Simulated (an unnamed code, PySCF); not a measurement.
Energy difference 2 R1 → P1, each structure at its B3LYP-D3(BJ)/def2-TZVP stationary point, reached from a drawn start (curvature not checked).
R1: CH4 (SMILES C), charge 0, multiplicity 1.
P1, C2H8 (SMILES C.C) (charge 0, multiplicity 1):
| atom | x (Å) | y (Å) | z (Å) |
|---|---|---|---|
| C | 0.0000 | 0.0004 | -2.3509 |
| H | 0.0015 | 0.0022 | -1.2618 |
| H | 0.9915 | -0.2665 | -2.7143 |
| H | -0.2658 | 0.9921 | -2.7147 |
| H | -0.7272 | -0.7260 | -2.7113 |
| C | 0.0000 | -0.0004 | 2.3509 |
| H | 0.0015 | -0.0022 | 1.2618 |
| H | 0.9915 | 0.2665 | 2.7143 |
| H | -0.2658 | -0.9921 | 2.7147 |
| H | -0.7272 | 0.7260 | 2.7113 |

```csv
level,reaction energy (kcal/mol),"minus MP2/CBS(aug-cc-pVTZ, aug-cc-pVQZ) + ΔCCSD(T)/aug-cc-pVTZ"
SVWN5/def2-TZVPPD,-0.45,-0.29
PBE/def2-TZVPPD,-0.12,0.04
BLYP/def2-TZVPPD,0.24,0.41
r2SCAN-D3(BJ)/def2-TZVPPD,-0.02,0.14
B3LYP-D3(BJ)/def2-TZVPPD,-0.20,-0.03
PBE0-D3(BJ)/def2-TZVPPD,-0.28,-0.12
PBE0-D4/def2-TZVPPD,-0.26,-0.09
BHLYP-D3(BJ)/def2-TZVPPD,-0.20,-0.03
BHLYP-D4/def2-TZVPPD,-0.17,-0.01
CAM-B3LYP/def2-TZVPPD,0.03,0.19
CAM-B3LYP-D4/def2-TZVPPD,-0.20,-0.04
wB97M-V/def2-TZVPPD,-0.13,0.03
CCSD(T)/aug-cc-pVDZ,-0.59,-0.42
"MP2/CBS(aug-cc-pVTZ, aug-cc-pVQZ) + ΔCCSD(T)/aug-cc-pVTZ",-0.17,0.00
```

 The comparison column counts from a level with limits of its own.

P less R. No zero-point or thermal terms. One arrangement of each flexible species, with no search for the lowest. No counterpoise correction.

Cores are frozen in the correlated methods. CBS: X⁻³ extrapolation of the correlation energy, Hartree–Fock from the larger set.

The values were computed with the unnamed code (Gaussian basis) for Hartree–Fock, density functionals and correlated methods; PySCF for the D3/D4 terms. Each number belongs to the level named beside it.

The unnamed code is a program for electronic structure.
